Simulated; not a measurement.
The same ligand exchange along the group B, Al, Ga, In.

Isolated molecules relaxed with PBE0-D4/def2-TZVP; ΔE leaves out vibrations. CCSD(T)/CBS is the MP2 limit (def2-TZVPP, def2-QZVPP) plus CCSD(T) − MP2 in def2-TZVPP, frozen cores. Small cases extrapolate CCSD(T) itself. def2 core potentials past Kr. For Ga, In outer-core shells are correlated without core-valence functions, which leaves a few kJ/mol of doubt a bond. Scalar relativity is left out up to krypton. Each species was taken in one conformer, which may not be the lowest.

Question: Order these by ΔE at CCSD(T)/CBS, lowest first. (Best estimate.)
A. `[OH][Ga]([SH])[SH]` + CH₃OH → `C[O][Ga]([OH])[SH]` + H₂S
B. `[OH][In]([SH])[SH]` + CH₃OH → `C[O][In]([OH])[SH]` + H₂S
C. `OB(S)S` + CH₃OH → `COB(O)S` + H₂S
D. `[OH][Al]([SH])[SH]` + CH₃OH → `C[O][Al]([OH])[SH]` + H₂S

Answer: C (-68.5 kJ/mol), D (-16.5 kJ/mol), A (+34.1 kJ/mol), B (+68.5 kJ/mol).

Largest T1 diagnostic: 0.016, for `C[O][In]([OH])[SH]`.

Extrapolated directly: `OB(S)S` + CH₃OH → `COB(O)S` + H₂S.

Wall-clock times of runs on species here: PBE0-D4/def2-TZVP vibrational analysis (6 runs), 2.9 s to 2.8 min each. They ran on 2 to 4 threads of Arm Neoverse V1 (where recorded). Some shared hosts; development build.
